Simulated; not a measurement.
All-electron atom: Tm25+ in [Ar] 3d10 4s1.75 4p6 4d8 4f0.25 (fractional occupations, a model configuration). Calculated with a radial shooting solver on a logarithmic mesh with Libxc functionals: Dirac Kohn-Sham, PBE, spin-unpolarised, spherical densities, finite nucleus; open shells fill j = l - 1/2 first; Fermi nuclear charge, rms radius 5.2256 fm.

Radial electron density D(r) = 4 pi r^2 rho(r):

```
   r/bohr * D(r) (the largest magnitude, 124, reaches the edge; | marks zero)
 0.001936 |      *
   0.0022 |       *
 0.002481 |         *
 0.002797 |           *
 0.003154 |             *
 0.003585 |               *
 0.004042 |                  *
 0.004557 |                    *
 0.005179 |                        *
 0.005839 |                           *
 0.006584 |                              *
 0.007423 |                                 *
 0.008437 |                                    *
 0.009513 |                                      *
  0.01073 |                                        *
  0.01219 |                                         *
  0.01374 |                                          *
   0.0155 |                                         *
  0.01747 |                                        *
  0.01986 |                                       *
  0.02239 |                                      *
  0.02525 |                                     *
  0.02869 |                                     *
  0.03235 |                                      *
  0.03648 |                                         *
  0.04113 |                                             *
  0.04674 |                                                 *
   0.0527 |                                                    *
  0.05942 |                                                      *
  0.06753 |                                                     *
  0.07614 |                                                   *
  0.08585 |                                               *
   0.0968 |                                           *
     0.11 |                                         *
    0.124 |                                          *
   0.1399 |                                             *
    0.159 |                                                *
   0.1792 |                                                *
   0.2021 |                                           *
   0.2278 |                                    *
    0.259 |                           *
    0.292 |                    *
   0.3292 |                  *
   0.3741 |                  *
   0.4218 |                    *
   0.4756 |                   *
   0.5363 |                *
   0.6095 |           *
   0.6872 |      *
   0.7748 |   *
   0.8806 |*
   0.9929 *
    1.119 *
    1.262 *
    1.435 *
    1.617 *
```

D(r) has 4 maxima, at r = 0.0139, 0.0618, 0.168, 0.439 bohr, and minima at 0.0267, 0.112, 0.340 bohr, inside which lie 2.01, 11.17, 29.19 electrons.

Run time: the calculation behind this took 0.15 s (wall time) on one thread (processor not recorded).
